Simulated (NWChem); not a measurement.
```json
[
 {"": "A", "SMILES": "[F][Sn][CH3]", "formula": "CH3FSn, singlet", "geometry optimised at": "PBE0/def2-SVP"},
 {"": "B", "SMILES": "[CH3][Sn][I]", "formula": "CH3ISn, singlet", "geometry optimised at": "PBE0/def2-SVP"},
 {"": "C", "SMILES": "[F][Cd][SeH]", "formula": "CdHSeF", "geometry optimised at": "PBE0/def2-SVP"},
 {"": "D", "SMILES": "[CH3][Sn][Br]", "formula": "CH3BrSn, singlet", "geometry optimised at": "PBE0/def2-SVP"}
]
```

**Question.** Rank by vertical ionisation energy (ΔSCF), lowest first, as NWChem gives it at PBE/def2-SVP; def2 core potentials past Kr. Flexible species stand in one conformer each, which need not be the lowest.

**Answer.** B (8.20 eV), D (8.40 eV), A (8.62 eV), C (9.34 eV)
